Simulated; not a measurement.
Reaction (redistribution): `BNC(C)C` + `C[O][In]([Cl])[Cl]` → `BOC` + `CC(C)[NH][In]([Cl])[Cl]`

Isolated molecules relaxed with PBE0-D4/def2-TZVP; ΔE leaves out vibrations. CCSD(T)/CBS is the MP2 limit (def2-TZVPP, def2-QZVPP) plus CCSD(T) − MP2 in def2-TZVPP, frozen cores. def2 core potentials past Kr. For In outer-core shells are correlated without core-valence functions, which leaves a few kJ/mol of doubt a bond. One conformer a species, not always the lowest.

| species | CCSD(T)/CBS(def2) energy (Eh) |
| --- | --- |
| `BNC(C)C` | -199.71335 |
| `C[O][In]([Cl])[Cl]` | -1224.50245 |
| `BOC` | -141.04597 |
| `CC(C)[NH][In]([Cl])[Cl]` | -1283.16802 |

Problem. Work out ΔE.

Solution. ΔE = (-141.04597) + (-1283.16802) − (-199.71335) − (-1224.50245) = 0.00181 Eh = +1.1 kcal/mol.

Largest T1 diagnostic among the species: 0.015.

The D4 term adds −1.6 kcal/mol with B3LYP and −0.9 kcal/mol with PBE0; it sums over pairs of atoms, weighted by their polarisabilities, and B3LYP, whose exchange is more repulsive, gets the larger term. Leaving LDA and LC-ωPBE aside and taking each functional with its dispersion term where it has one, the values, not all of them listed here, spread over 1.5 kcal/mol, from BHLYP-D4 to revPBE-D4. LDA lies −2.0 kcal/mol from PBE without D4.

B3LYP here is the variant with VWN-RPA as its local correlation; programs differ in this.

Wall-clock times of runs on species here (8 to 15 atoms): revPBE-D4/def2-TZVPP single point (4 runs), 0.75 to 9 s each on 2 to 4 threads, plus one NVIDIA H100 GPU for one of the runs; PBE0-D4/def2-TZVP vibrational analysis (4 runs), 28 s to 3.3 min each on 2 to 4 threads, plus one NVIDIA H100 GPU for one of the runs. They ran on various AMD EPYC and Arm Neoverse processors. The hosts and some GPUs were shared, and the program was a development build.
